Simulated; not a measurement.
Reactions of Cl2H3InOSi (`[SiH3][O][In]([Cl])[Cl]`).

Computed with an electronic-structure code on PBE0-D4/def2-TZVP structures; ΔE is electronic, products minus reactants. CBS: MP2 limit from def2 TZ/QZ plus the TZ coupled-cluster correction, frozen cores. This one scheme is used for every species. Functionals use def2-TZVPP. B3LYP here is the variant with VWN-RPA as its local correlation; programs differ in this. def2 core potentials past Kr. For Br, Ga, Ge, In, Mg, Sb, Se outer-core shells are correlated without core-valence functions, which leaves a few kJ/mol of doubt a bond. Scalar relativity is left out up to krypton. Each species was taken in one conformer, which may not be the lowest.

```csv
reaction,CCSD(T)/CBS(def2) (kJ/mol)
`[SiH3][O][In]([Cl])[Cl]` + `[OH][SbH2]` → `[SiH3][O][SbH2]` + `[OH][In]([Cl])[Cl]`,?
`[SiH3][O][In]([Cl])[Cl]` + `[NH2][GaH][SeH]` → `[Cl][In]([Cl])[SeH]` + `[NH2][GaH][O][SiH3]`,-47
`[SiH3][O][In]([Cl])[Cl]` + `CO[SiH](C)S` → `[SiH3][O][In]([SH])[Cl]` + `CO[SiH](C)Cl`,?
`[SiH3][O][In]([Cl])[Cl]` + dimethylamine → `C[N](C)[In]([Cl])[Cl]` + silanol,22
`[SiH3][O][In]([Cl])[Cl]` + `[OH][Mg][Br]` → `[Cl][In]([Cl])[Br]` + `[OH][Mg][O][SiH3]`,-36
`[SiH3][O][In]([Cl])[Cl]` + `C=N[CH](F)[GeH3]` → `[Cl][In]([Cl])[GeH3]` + `C=NC(F)O[SiH3]`,?
`[SiH3][O][In]([Cl])[Cl]` + `C[O][AlH][SH]` → `C[O][AlH][S][SiH3]` + `[OH][In]([Cl])[Cl]`,39
`[SiH3][O][In]([Cl])[Cl]` + `[OH][Al]([F])[O][SiH3]` → `[SiH3][O][In]([Cl])[O][SiH3]` + `[OH][Al]([F])[Cl]`,66
`[SiH3][O][In]([Cl])[Cl]` + `CN[SiH2]C=O` → `C[NH][In]([Cl])[Cl]` + `O=C[SiH2]O[SiH3]`,-36
`[SiH3][O][In]([Cl])[Cl]` + `C[Si@H]1O[C@@H]1N` → `N[C@H]1O[Si@@H]1[SiH3]` + `C[O][In]([Cl])[Cl]`,212
```

**Question.** Fill in the missing values. (An estimate is asked.)

**Answer.** The calculation gave: `[SiH3][O][In]([Cl])[Cl]` + `[OH][SbH2]` → `[SiH3][O][SbH2]` + `[OH][In]([Cl])[Cl]`: +1.3 kJ/mol; `[SiH3][O][In]([Cl])[Cl]` + `CO[SiH](C)S` → `[SiH3][O][In]([SH])[Cl]` + `CO[SiH](C)Cl`: -28.9 kJ/mol; `[SiH3][O][In]([Cl])[Cl]` + `C=N[CH](F)[GeH3]` → `[Cl][In]([Cl])[GeH3]` + `C=NC(F)O[SiH3]`: -33.2 kJ/mol.

Largest T1 diagnostic: 0.015, for `N[C@H]1O[Si@@H]1[SiH3]`.

Wall-clock times of runs on species here (4 to 13 atoms): PBE0-D4/def2-TZVPP single point (30 runs), 1 to 18 s each on 2 to 4 threads, plus one NVIDIA H100 GPU for 2 of the runs; PBE0-D4/def2-TZVP vibrational analysis (22 runs), 22 s to 3.1 min each on 2 to 4 threads, plus one NVIDIA H100 GPU for one of the runs. They ran on various AMD EPYC, Arm Neoverse and Intel Xeon processors (where recorded). Some hosts and some GPUs were shared, so the times are rough. The program was a development build.
